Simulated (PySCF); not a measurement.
C7H8, charge +1, doublet, at a GFN2-xTB geometry (a state made from the parent by changing its charge; the spin is typed, not shown lowest). Base run: DF-SVWN5/pcseg-1 (PySCF).

The PySCF input:
```python
from pyscf import gto, scf, dft

mol = gto.Mole()
mol.atom = '''
    C     1.174866   -0.477728    0.643464
    C     0.788082    0.813846    0.859745
    C    -0.272705    1.140917   -0.164803
    C    -1.325822    0.249401    0.450084
    C    -0.939038   -1.042173    0.233804
    C     0.367632   -0.997336   -0.522864
    C     0.187259    0.283236   -1.356535
    H     1.882251   -1.060322    1.207738
    H     1.120400    1.483697    1.633747
    H    -0.520381    2.183063   -0.322669
    H    -2.186043    0.600825    0.992981
    H    -1.424192   -1.943194    0.566972
    H     0.703972   -1.905374   -1.007298
    H    -0.573813    0.184535   -2.128175
    H     1.116159    0.635784   -1.800669
'''
mol.basis = 'pcseg-1'
mol.charge = 1
mol.spin = 1
mol.verbose = 4
mol.symmetry = True
mol.build()

mf = dft.UKS(mol)
mf.xc = 'lda,vwn'
mf = mf.density_fit(auxbasis='def2-universal-jkfit')
mf.kernel()
mf.analyze()
```

Each row names what was changed in the base input (with any setting that the change needs).

| change | ΔE vs base (eV) | point group used | SCF cycles |
|---|---|---|---|
| base | 0.00 | C2 | 10 |
| irrep_nelec = A:(12, 13) B:(13, 11) | 4.59 | C2 | 10 |
| symmetry = off | 0.00 | C1 | 12 |
| irrep_nelec = A:(14, 13) B:(11, 11) | 5.46 | C2 | 10 |

Open shells are given as the SCF converged; they aren't shown to be the lowest states, and a large step between rows can be another state.
